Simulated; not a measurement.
Sc+, configuration [Ar] 3d1 4s1.

Method: Dirac Kohn-Sham, revPBE, spin-unpolarised, spherical densities, finite nucleus; open shells fill j = l - 1/2 first; Fermi nuclear charge, rms radius 3.5459 fm; computed with a radial shooting solver on a logarithmic mesh with Libxc functionals.

Energy parts (eV):
total: -20787.715
kinetic: 20970.849
electron-nucleus: -49267.634
Hartree: 8566.688
exchange-correlation: -1057.618

Orbitals (lengths in bohr, moments of r in powers of bohr):
| orbital | occ. | eigenvalue (eV) | <1/r> | <r> | <r^2> | small-component weight |
|---|---|---|---|---|---|---|
| 1s1/2 | 2 | -4404.197 | 20.77 | 0.07303 | 0.007173 | 5.65e-03 |
| 2s1/2 | 2 | -481.3135 | 4.309 | 0.3432 | 0.1394 | 9.66e-04 |
| 2p1/2 | 2 | -398.1935 | 4.236 | 0.3058 | 0.1156 | 9.44e-04 |
| 2p3/2 | 4 | -393.5516 | 4.187 | 0.3084 | 0.1175 | 9.35e-04 |
| 3s1/2 | 2 | -62.0545 | 1.305 | 1.075 | 1.332 | 1.93e-04 |
| 3p1/2 | 2 | -40.9371 | 1.179 | 1.162 | 1.589 | 1.64e-04 |
| 3p3/2 | 4 | -40.4292 | 1.170 | 1.169 | 1.610 | 1.62e-04 |
| 3d3/2 | 1 | -9.9040 | 0.8023 | 1.695 | 3.777 | 8.33e-05 |
| 3d5/2 | 0 | -9.8710 | 0.8003 | 1.700 | 3.796 | 8.29e-05 |
| 4s1/2 | 1 | -9.6215 | 0.3835 | 3.389 | 13.06 | 2.50e-05 |
| 4p1/2 | 0 | -6.2849 | 0.3074 | 4.181 | 19.96 | 1.70e-05 |
| 4p3/2 | 0 | -6.2483 | 0.3058 | 4.202 | 20.15 | 1.69e-05 |

The highest occupied level is 4s1/2 at -9.621 eV. The configuration is held as typed, so some empty levels lie below it. The electron density at the nucleus is 7264 e/bohr^3. The density falls to 0.001 e/bohr^3 at r = 4.27 bohr. For comparison, the ionisation energy in NIST's Atomic Spectra Database is 12.800 eV (measured). In exact Kohn-Sham theory the highest level is minus the ionisation energy, but local and semilocal functionals leave it too shallow, through self-interaction and a potential that decays too fast; potentials with the right tail come closer. Summed over all electrons, <r^2> = 30.11 bohr^2, which gives a Langevin (diamagnetic) susceptibility term of -23.8 x 10^-6 cm^3/mol.

Beside tabulated values, note that spin-unpolarised runs miss the spin-polarisation part of the exchange energy of open shells.

The calculation behind this took 0.16 s of wall time on one thread (processor not recorded).
